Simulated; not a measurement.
Program: an electronic-structure code.

Input:

```yaml
crystal:
  lattice:
    - [10.04, 0.0, 0.0]
    - [-5.02, 8.694895, 0.0]
    - [0.0, 0.0, 13.0]
  atoms:
    - { symbol: B, position: [0.00158788, -0.00087877, 0.07578398] }
    - { symbol: "N", position: [0.16879733, 0.08283382, 0.07586323] }
    - { symbol: B, position: [0.00593914, 0.24575444, 0.10529952] }
    - { symbol: "N", position: [0.17238304, 0.33426345, 0.0817102] }
    - { symbol: B, position: [0.00404157, 0.50663761, 0.08071209] }
    - { symbol: "N", position: [0.16834432, 0.58347226, 0.08002871] }
    - { symbol: B, position: [0.00228437, 0.75130833, 0.07177317] }
    - { symbol: "N", position: [0.16864011, 0.83323675, 0.07390335] }
    - { symbol: B, position: [0.25160233, 2.009e-05, 0.0743043] }
    - { symbol: "N", position: [0.41839571, 0.08301602, 0.07388575] }
    - { symbol: B, position: [0.25247698, 0.25005229, 0.07577629] }
    - { symbol: "N", position: [0.4189193, 0.33331113, 0.07137988] }
    - { symbol: B, position: [0.25234899, 0.49861018, 0.07916238] }
    - { symbol: "N", position: [0.41885114, 0.58350558, 0.07373253] }
    - { symbol: B, position: [0.2522389, 0.75045295, 0.07616034] }
    - { symbol: "N", position: [0.41846373, 0.83323432, 0.07559147] }
    - { symbol: B, position: [0.50125051, -0.00053358, 0.07611138] }
    - { symbol: "N", position: [0.66825452, 0.08337884, 0.07992285] }
    - { symbol: B, position: [0.50030273, 0.24937383, 0.07180515] }
    - { symbol: "N", position: [0.66716119, 0.33322804, 0.07238351] }
    - { symbol: B, position: [0.50167539, 0.49979648, 0.07217529] }
    - { symbol: "N", position: [0.66847855, 0.58315288, 0.07179559] }
    - { symbol: B, position: [0.50193584, 0.74974106, 0.0741979] }
    - { symbol: "N", position: [0.66818973, 0.83281677, 0.07364372] }
    - { symbol: B, position: [0.75310653, -0.00066958, 0.07911607] }
    - { symbol: "N", position: [0.9174593, 0.07929457, 0.08175991] }
    - { symbol: B, position: [0.74507807, 0.24767233, 0.08069972] }
    - { symbol: "N", position: [0.91505209, 0.3366986, 0.09308677] }
    - { symbol: B, position: [0.75128823, 0.50039078, 0.07226043] }
    - { symbol: "N", position: [0.91845929, 0.58450825, 0.07230164] }
    - { symbol: B, position: [0.75185426, 0.74994857, 0.07209535] }
    - { symbol: "N", position: [0.91834926, 0.83269173, 0.07134332] }
    - { symbol: "N", position: [-0.04664372, 0.29841098, 0.19561959], spin: 0.46 }
magnetization:
  spin_polarized: true
basis:
  ecutwfc: 420.0
kpoints:
  mp_grid: { grid: [1, 1, 1] }
hamiltonian:
  xc: lda
scf:
  occupations: { method: gaussian, width: 0.02 }
  lower_state_search: "off"
  max_iter: 85
neb:
  images: 0
  f_tol: 0.05
  initial_path: linear
  max_iterations: 8
  final_atoms:
    - { symbol: B, position: [0.00228437, 0.00130833, 0.07177317] }
    - { symbol: "N", position: [0.16864011, 0.08323675, 0.07390335] }
    - { symbol: B, position: [0.00158788, 0.24912123, 0.07578398] }
    - { symbol: "N", position: [0.16879733, 0.33283382, 0.07586323] }
    - { symbol: B, position: [0.00593914, 0.49575444, 0.10529952] }
    - { symbol: "N", position: [0.17238304, 0.58426345, 0.0817102] }
    - { symbol: B, position: [0.00404157, 0.75663761, 0.08071209] }
    - { symbol: "N", position: [0.16834432, 0.83347226, 0.08002871] }
    - { symbol: B, position: [0.2522389, 0.00045295, 0.07616034] }
    - { symbol: "N", position: [0.41846373, 0.08323432, 0.07559147] }
    - { symbol: B, position: [0.25160233, 0.25002009, 0.0743043] }
    - { symbol: "N", position: [0.41839571, 0.33301602, 0.07388575] }
    - { symbol: B, position: [0.25247698, 0.50005229, 0.07577629] }
    - { symbol: "N", position: [0.4189193, 0.58331113, 0.07137988] }
    - { symbol: B, position: [0.25234899, 0.74861018, 0.07916238] }
    - { symbol: "N", position: [0.41885114, 0.83350558, 0.07373253] }
    - { symbol: B, position: [0.50193584, -0.00025894, 0.0741979] }
    - { symbol: "N", position: [0.66818973, 0.08281677, 0.07364372] }
    - { symbol: B, position: [0.50125051, 0.24946642, 0.07611138] }
    - { symbol: "N", position: [0.66825452, 0.33337884, 0.07992285] }
    - { symbol: B, position: [0.50030273, 0.49937383, 0.07180515] }
    - { symbol: "N", position: [0.66716119, 0.58322804, 0.07238351] }
    - { symbol: B, position: [0.50167539, 0.74979648, 0.07217529] }
    - { symbol: "N", position: [0.66847855, 0.83315288, 0.07179559] }
    - { symbol: B, position: [0.75185426, -5.143e-05, 0.07209535] }
    - { symbol: "N", position: [0.91834926, 0.08269173, 0.07134332] }
    - { symbol: B, position: [0.75310653, 0.24933042, 0.07911607] }
    - { symbol: "N", position: [0.9174593, 0.32929457, 0.08175991] }
    - { symbol: B, position: [0.74507807, 0.49767233, 0.08069972] }
    - { symbol: "N", position: [0.91505209, 0.5866986, 0.09308677] }
    - { symbol: B, position: [0.75128823, 0.75039078, 0.07226043] }
    - { symbol: "N", position: [0.91845929, 0.83450825, 0.07230164] }
    - { symbol: "N", position: [-0.04664372, 0.54841098, 0.19561959] }
  order_check: true
```

Launched with:

```bash
$ dft run input.yaml --threads 2 --pin off --max-ram 5120MiB --backend cpu --events-out ev --progress --plain --runs-dir out
```

**Question.** What does the program answer?

**Answer.** The program refused the input.

```
Error: invalid value for `neb.images`: must be ≥ 1; got 0
```

The LDA path search behind this (33 atoms in its input) lasted 0.02 s of wall time on 2 threads of Intel Xeon 6975P-C (Granite Rapids). The host was shared with other jobs. The program was a development build.
